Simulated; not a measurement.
`[SH][GeH]` + `C[SiH2][GeH2][F]` → `[F][Ge][SH]` + `C[SiH2][GeH3]`  (redistribution)

Program: an electronic-structure code. Geometries: PBE0-D4/def2-TZVP. ΔE: electronic, gas phase. CCSD(T)/CBS is the MP2 limit (def2-TZVPP, def2-QZVPP) plus CCSD(T) − MP2 in def2-TZVPP, frozen cores. DFT in def2-TZVPP. B3LYP here is the variant with VWN-RPA as its local correlation; programs differ in this. For Ge outer-core shells are correlated without core-valence functions, which leaves a few kJ/mol of doubt a bond. Scalar relativity is left out up to krypton. One conformer a species, not always the lowest.

CCSD(T)/CBS gives -69.0 kJ/mol.

(1) Another level gave -68.2 kJ/mol. Which?
A. LDA (SPW92)/def2-TZVPP
B. RPA@PBE/def2-TZVPP
C. HF/def2-TZVPP
D. B3LYP-D4/def2-TZVPP

Largest T1 diagnostic among the species: 0.015.

Results:

(1) D. B3LYP-D4 -68.2, RPA@PBE/def2-TZVPP -62.5, HF/def2-TZVPP -53.3, LDA (SPW92) -77.0 kJ/mol.

From r2SCAN to r2SCAN0 (25 % exact exchange), in def2-TZVPP and without D4, ΔE moves by +3.3 kJ/mol. In def2-TZVPP, CCSD(T) changes the Hartree–Fock value by −11.8 kJ/mol (the triples alone add −2.2 kJ/mol) and MP2 changes it by −16.0 kJ/mol.

CCSD(T)/CBS has its own doubt, a few kJ/mol and more with outer-core shells, so smaller differences from it don't rank the levels.

Wall-clock times of runs on species here (4 to 11 atoms): PBE0-D4/def2-TZVPP single point (4 runs), 0.95 to 2.8 s each; CCSD(T)/def2-QZVPP single point (2 runs), 65 s to 1.9 min each. They ran on 2 to 4 threads of Arm Neoverse V1 or Arm Neoverse V2 (where recorded). Some hosts were shared with other jobs. The program was a development build.
